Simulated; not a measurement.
Frontier orbitals of C3H12GeSi, SMILES `C[Si](C)(C)[GeH3]`.

```xyz
17

C     1.578   -0.295    1.082
Si    0.042   -0.157    0.013
C    -1.374   -1.104    0.800
C     0.392   -0.834   -1.702
Ge   -0.571    2.142   -0.172
H     1.400    0.102    2.084
H     1.880   -1.342    1.183
H     2.415    0.256    0.646
H    -2.283   -1.031    0.197
H    -1.600   -0.721    1.798
H    -1.118   -2.164    0.895
H     1.209   -0.292   -2.183
H     0.675   -1.889   -1.645
H    -0.488   -0.757   -2.346
H    -0.869    2.769    1.206
H     0.547    2.986   -0.819
H    -1.835    2.330   -1.036
```

Total charge 0; spin multiplicity 1. Correlated methods include outer-core shells of Ge, which these sets cover unevenly. Scalar relativity is left out up to krypton. Geometry: relaxed with PBE0-D4/def2-TZVP. Basis def2-TZVPP.

```json
{"functional": "revPBE", "HOMO (eV)": "-6.31", "LUMO (eV)": "0.08"}
```

Give HOMO and LUMO (eV) with LDA (SPW92), PBE, BLYP, r2SCAN, B97M-V, PBE0, B3LYP, r2SCANh, r2SCAN0, HSE06 (plane-wave form), BHLYP, CAM-B3LYP, LC-ωPBE, ωB97X-V, ωB97M-V. (Best estimate.)

The calculation gave: 
```
             functional   HOMO   LUMO
            LDA (SPW92)  -6.44  -0.19
                    PBE  -6.36  -0.02
                   BLYP  -6.24  -0.02
                 r2SCAN  -6.61   0.36
                 B97M-V  -6.69   0.07
                   PBE0  -7.45   0.75
                  B3LYP  -7.27   0.42
                r2SCANh  -7.01   0.64
                r2SCAN0  -7.61   1.04
HSE06 (plane-wave form)  -7.06   0.38
                  BHLYP  -8.47   1.33
              CAM-B3LYP  -8.72   1.49
                LC-ωPBE  -9.99   2.77
                ωB97X-V  -9.69   2.53
                ωB97M-V  -9.49   2.13
```

B3LYP here is the variant with VWN-RPA as its local correlation; programs differ in this. LC-ωPBE has ω = 0.4 bohr⁻¹. Positive LUMOs are unbound and depend on the basis.

Wall times of runs on this molecule (17 atoms): LC-wPBE/def2-TZVPP single point, 4.5 s; PBE0-D4/def2-TZVPP single point, 4.8 s; B97M-V/def2-TZVPP single point, 9 s; wB97X-V/def2-TZVPP single point, 11 s; wB97M-V/def2-TZVPP single point, 15 s; PBE0-D4/def2-TZVP relaxation, 22 s. They ran on 4 threads of Intel Xeon Platinum 8488C. The hosts were shared with other jobs. The program was a development build.
